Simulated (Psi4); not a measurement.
CH₃, charge +1, singlet, geometry from GFN2-xTB (a state made from the parent by changing its charge); MP2/def2-SVP (Psi4).

Psi4 was given this input:
```
memory 2 GB

molecule mol {
1 1
  C     0.000000    0.000000    0.000000
  H    -0.029199    1.102235   -0.007533
  H     0.969176   -0.525803    0.007720
  H    -0.939977   -0.576432   -0.000187
}

set basis def2-svp
set reference rhf
set freeze_core true
set mp2_type conv
set scf_type pk
set puream true
set d_convergence 1e-8

energy('mp2')
print_variables()
```

Q: What does Psi4 print? Leave out banner, timings and long lists.

A: 
```
   => Loading Basis Set <=

    Name: DEF2-SVP
    Role: ORBITAL
    Keyword: BASIS

         ---------------------------------------------------------
                                   SCF
               by Justin Turney, Rob Parrish, Andy Simmonett
                          and Daniel G. A. Smith
                              RHF Reference
         ---------------------------------------------------------

  ==> Geometry <==

    Molecular point group: cs
    Full point group: Cs

    Geometry (in Angstrom), charge = 1, multiplicity = 1:

       Center              X                  Y                   Z               Mass
    ------------   -----------------  -----------------  -----------------  -----------------
         C           -0.000000000000     0.000000000000     0.000000000000    12.000000000000
         H            1.102260733858     0.029199272427     0.000000000000     1.007825032230
         H           -0.525843004835    -0.969185042420     0.000000000000     1.007825032230
         H           -0.576417729023     0.939985769993     0.000000000000     1.007825032230

  Running in cs symmetry.

  Rotational constants: A =      9.17164  B =      9.17164  C =      4.58582 [cm^-1]
  Rotational constants: A = 274958.92920  B = 274958.70222  C = 137479.40786 [MHz]
  Nuclear repulsion =    9.469712248468928

  Charge       = 1
  Multiplicity = 1
  Electrons    = 8
  Nalpha       = 4
  Nbeta        = 4

  ==> Algorithm <==

  SCF Algorithm Type is PK.
  DIIS enabled.
  MOM disabled.
  Fractional occupation disabled.
  Guess Type is SAD.
  Energy threshold   = 1.00e-08
  Density threshold  = 1.00e-08
  Integral threshold = 1.00e-12

  ==> Primary Basis <==

  Basis Set: DEF2-SVP
    Blend: DEF2-SVP
    Number of shells: 15
    Number of basis functions: 29
    Number of Cartesian functions: 30
    Spherical Harmonics?: true
    Max angular momentum: 2

  ==> Integral Setup <==

  Using in-core PK algorithm.
   Calculation information:
      Number of atoms:                   4
      Number of AO shells:              15
      Number of primitives:             27
      Number of atomic orbitals:        30
      Number of basis functions:        29

      Integral cutoff                 1.00e-12
      Number of threads:                 1

  Performing in-core PK
  Using 189660 doubles for integral storage.
  We computed 7260 shell quartets total.
  Whereas there are 7260 unique shell quartets.

  ==> DiskJK: Disk-Based J/K Matrices <==

    J tasked:                  Yes
    K tasked:                  Yes
    wK tasked:                  No
    Schwarz Cutoff:          1E-12

  Minimum eigenvalue in the overlap matrix is 2.3394098582E-02.
  Reciprocal condition number of the overlap matrix is 5.4589953089E-03.
    Using symmetric orthogonalization.

  ==> Pre-Iterations <==

  SCF Guess: Superposition of Atomic Densities via on-the-fly atomic UHF (no occupation information).

   -------------------------
    Irrep   Nso     Nmo
   -------------------------
     A'        22      22
     A"         7       7
   -------------------------
    Total      29      29
   -------------------------

  ==> Iterations <==

                        Total Energy        Delta E     RMS |[F,P]|

   @RHF iter SAD:   -38.85602468192108   -3.88560e+01   0.00000e+00
   @RHF iter   1:   -39.16405599981915   -3.08031e-01   9.36862e-03 DIIS/ADIIS
   @RHF iter   2:   -39.19992293955055   -3.58669e-02   2.27181e-03 DIIS/ADIIS
   @RHF iter   3:   -39.20154416360183   -1.62122e-03   4.47116e-04 DIIS/ADIIS
   @RHF iter   4:   -39.20163681900998   -9.26554e-05   5.91633e-05 DIIS
   @RHF iter   5:   -39.20163840153039   -1.58252e-06   6.13081e-06 DIIS
   @RHF iter   6:   -39.20163842534631   -2.38159e-08   4.23513e-07 DIIS
   @RHF iter   7:   -39.20163842542831   -8.19966e-11   2.80179e-08 DIIS
   @RHF iter   8:   -39.20163842542863   -3.26850e-13   2.52194e-09 DIIS
  Energy and wave function converged.

  ==> Post-Iterations <==

[...]
  @RHF Final Energy:   -39.20163842542863
    Total Energy =                        -39.2016384254286407
  DIE_IF_NOT_CONVERGED          => (empty)
[...]
  PCG_BETA_TYPE                 => (empty)
  PCG_CONVERGENCE               => (empty)
  PCG_MAXITER                   => (empty)
  PCM                           => (empty)
  PE                            => (empty)
  PRINT                         => (empty)
  PRINT_NOONS                   => (empty)
  PROPERTIES                    => (empty)
  PROPERTIES_ORIGIN             => (empty)
  PUREAM                        => TRUE            !
  QC_MODULE                     => (empty)
  RAS1                          => (empty)
  RAS2                          => (empty)
  RAS3                          => (empty)
  RAS4                          => (empty)
  RELATIVISTIC                  => (empty)
  RELAXED                       => (empty)
  REMP_A                        => (empty)
  RESTRICTED_DOCC               => (empty)
  RESTRICTED_UOCC               => (empty)
  RMS_MOGRAD_CONVERGENCE        => (empty)
  R_CONVERGENCE                 => (empty)
  SCF_TYPE                      => PK              !
  SCREENING                     => (empty)
  SCS_TYPE                      => (empty)
  SOCC                          => (empty)
  SOS_TYPE                      => (empty)
  SPIN_SCALE_TYPE               => NONE            !
  SS_SCALE                      => (empty)
  SYMMETRIZE                    => (empty)
  TPDM_ABCD_TYPE                => (empty)
  WFN                           => (empty)
  WFN_TYPE                      => OMP2            !
  WRITER_FILE_LABEL             => (empty)
  ZORA_BASIS_TOLERANCE          => (empty)
  ZORA_NR_DEBUG                 => (empty)
  ZORA_PRUNING_SCHEME           => (empty)
  ZORA_RADIAL_POINTS            => (empty)
  ZORA_SPHERICAL_POINTS         => (empty)

 ==============================================================================
 ==============================================================================
 ==============================================================================

                             MP2
                    Program Written by Ugur Bozkaya,
              Additional Contributions by J. P. Misiewicz

 ==============================================================================
 ==============================================================================
 ==============================================================================

	MO spaces per irreps...

	IRREP   FC    OCC   VIR  FV
	==============================
	  A'     1     3    18    0
	  A"     0     0     7    0
	==============================

	Cost of iabc is      0 MB
	Cost of abcd is      0 MB
	Switching to the incore algorithm for iabc..
	Switching to the incore algorithm for abcd..

	Computing MP2 energy using SCF MOs (Canonical MP2)...
	==============================================================================
	Nuclear Repulsion Energy (a.u.)    :     9.46971224846893
	SCF Energy (a.u.)                  :   -39.20163842542863
	REF Energy (a.u.)                  :   -39.20163842542863
	Alpha-Alpha Contribution (a.u.)    :    -0.00697260500987
	Alpha-Beta Contribution (a.u.)     :    -0.09351888547612
	Beta-Beta Contribution (a.u.)      :    -0.00697260500987
	Scaled_SS Correlation Energy (a.u.):    -0.00464840333991
	Scaled_OS Correlation Energy (a.u.):    -0.11222266257134
	SCS-MP2 Total Energy (a.u.)        :   -39.31850949133989
	SOS-MP2 Total Energy (a.u.)        :   -39.31386108799997
	SCSN-MP2 Total Energy (a.u.)       :   -39.22618199506338
	SCS-MP2-VDW Total Energy (a.u.)    :   -39.32831520384794
	SOS-PI-MP2 Total Energy (a.u.)     :   -39.33256486509519
	MP2 Correlation Energy (a.u.)      :    -0.10746409549586
	MP2 Total Energy (a.u.)            :   -39.30910252092450
	==============================================================================

  Variable Map:
  ----------------------------------------------------------------------------
[...]
  Array Variable Map:
  ----------------------------------------------------------------------------
[...]
[...]
```
